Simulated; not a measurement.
Consider the cleavage of the Si–Si bond: `C[SiH2][SiH2][AlH2]` + NH₃ → `N[SiH2][AlH2]` + `C[SiH3]`.

Program: an electronic-structure code. Geometries: PBE0-D4/def2-TZVP. ΔE: electronic, gas phase. CCSD(T)/CBS is the MP2 limit (def2-TZVPP, def2-QZVPP) plus CCSD(T) − MP2 in def2-TZVPP, frozen cores. This one scheme is used for every species. Functionals use def2-TZVPP. B3LYP here is the variant with VWN-RPA as its local correlation; programs differ in this. Each species was taken in one conformer, which may not be the lowest.

`C[SiH2][SiH2][AlH2]`:

```xyz
13

C    -1.262   -0.332    1.580
Si   -1.335   -0.282   -0.295
Si    0.805   -0.572   -1.212
Al    2.246    1.279   -0.522
H    -0.880   -1.296    1.925
H    -2.256   -0.186    2.010
H    -0.604    0.449    1.970
H    -1.873    1.035   -0.745
H    -2.264   -1.333   -0.799
H     1.337   -1.867   -0.685
H     0.697   -0.700   -2.694
H     2.745    2.387   -1.545
H     2.644    1.418    1.012
```

NH₃:

Z-matrix (Å, degrees):
```
N
H 1 1.013
H 1 1.013 2 107.1
H 1 1.013 2 107.1 3 -114.5
```

`N[SiH2][AlH2]`:

```xyz
9

N    -1.228    0.577   -0.984
Si   -0.212   -0.678   -0.360
Al    1.444    0.301    1.170
H    -1.519    1.323   -0.373
H    -1.954    0.357   -1.648
H     0.447   -1.345   -1.521
H    -0.944   -1.790    0.340
H     2.738   -0.509    1.614
H     1.228    1.764    1.762
```

`C[SiH3]`:

Z-matrix (Å, degrees):
```
C
Si 1 1.871
H 1 1.092 2 110.8
H 1 1.092 2 110.8 3 -120.0
H 1 1.092 2 110.8 3 120.0
H 2 1.488 1 110.7 3 -179.9
H 2 1.488 1 110.7 3 -59.9
H 2 1.488 1 110.7 3 60.1
```

```tsv
level	ΔE (kJ/mol)
B3LYP	-29.5
CCSD/CBS(def2)	-25.0
```

Problem. What does CCSD(T)/CBS give? (Best estimate.)

Solution. The calculation gave: -20.9 kJ/mol. The listed levels differ from it by -8.6, -4.1 kJ/mol.

Largest T1 diagnostic among the species: 0.012.

In def2-TZVPP, CCSD(T) changes the Hartree–Fock value by +25.8 kJ/mol (the triples alone add +4.1 kJ/mol) and MP2 changes it by +20.7 kJ/mol. From PBE to PBE0 (25 % exact exchange), in def2-TZVPP and without D4, ΔE moves by −4.9 kJ/mol. The D4 term adds +6.6 kJ/mol with B3LYP and +4.1 kJ/mol with PBE0; it sums over pairs of atoms, weighted by their polarisabilities, and B3LYP, whose exchange is more repulsive, gets the larger term.

CCSD(T)/CBS has its own doubt, a few kJ/mol and more with outer-core shells, so smaller differences from it don't rank the levels.

Wall-clock times of runs on species here (4 to 13 atoms): PBE0-D4/def2-TZVPP single point (4 runs), 0.46 to 4 s each on 2 to 4 threads; CCSD(T)/def2-QZVPP single point, 10 s on 2 threads; PBE0-D4/def2-TZVP relaxation (4 runs), 2.4 to 46 s each on 2 to 4 threads; PBE0-D4/def2-TZVP vibrational analysis (3 runs), 7.5 to 69 s each on 2 to 4 threads; MP2/def2-QZVPP single point (2 runs), 14 to 26 s each on 2 to 4 threads; CCSD(T)/def2-TZVPP single point (4 runs), 1.6 s to 2 min each on 2 to 4 threads. They ran on various AMD EPYC and Arm Neoverse processors. The hosts were shared, and the program was a development build.
